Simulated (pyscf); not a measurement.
F–W(F)(=Se)(SeH)–SeH -> F–W(F)(=Se)=Se + H₂Se, an elimination (singlet surface; H–Se, Se–W broken, H–Se formed). PySCF, gas phase, ωB97X-D3(BJ)/def2-SVP geometries. Energies in eV from the reactant's lowest minimum found.

Small-basis levels: PySCF, no dispersion term, spherical d functions; in the mixed basis Se and W carry LANL2DZ, H and F 6-31G*. AM1 to PM7: differences of heats of formation from MOPAC, which are fitted to 298 K values and so differ in kind from electronic energies by zero-point and thermal terms. GFN2-xTB: tblite. Cost: rough CPU time at the saddle relative to B3LYP/6-31G*+LANL2DZ, from one job on a shared machine, too rough to rank the functionals by speed.

| level | barrier | reaction energy | cost |
|---|---|---|---|
| HF/6-31G*+LANL2DZ | 2.14 | -0.06 | 0.2 |
| MP2/6-31G*+LANL2DZ | 1.14 | -0.41 | 0.2 |
| SVWN5/6-31G*+LANL2DZ | 0.89 | +0.62 | 1 |
| BP86/6-31G*+LANL2DZ | 1.05 | +0.08 | 2 |
| PBE/6-31G*+LANL2DZ | 1.01 | +0.18 | 2 |
| B3LYP/LANL2DZ | 1.21 | -0.08 | 0.9 |
| B3LYP/6-31G*+LANL2DZ | 1.34 | -0.01 | 1 |
| M06-2X/6-31G*+LANL2DZ | 1.42 | +0.26 | 2 |
| PBE/def2-SVP | 0.67 | +0.21 | 5 |
| B3LYP/def2-SVP | 0.94 | +0.05 | 2 |
| GFN2-xTB | 1.34 | +2.39 | – |
| PM6 | 1.83 | -0.10 | – |
| ωB97M-D3(BJ)/def2-TZVP | 0.96 | +0.21 | – |

Against the last row the barrier runs from -0.29 (PBE/def2-SVP) to +1.18 eV (HF/6-31G*+LANL2DZ). At GFN2-xTB this geometry lies under one side, so the entry may be no barrier of that level: it is a single point on another level's saddle. ωB97M-D3(BJ)/def2-TZVP has limits of its own. On the product side the descent ends in an adduct with a Se–W contact, whereas the reaction energies in the table are for the separated species. What is counted as broken (Se–W) persists as a longer contact in the product adduct; parting that adduct is a step of its own. This is the saddle that the search found; another between the same sides may lie lower. In the def2 sets elements up to Kr have no core potential. In the def2 sets elements past Kr carry core potentials, without spin-orbit coupling.
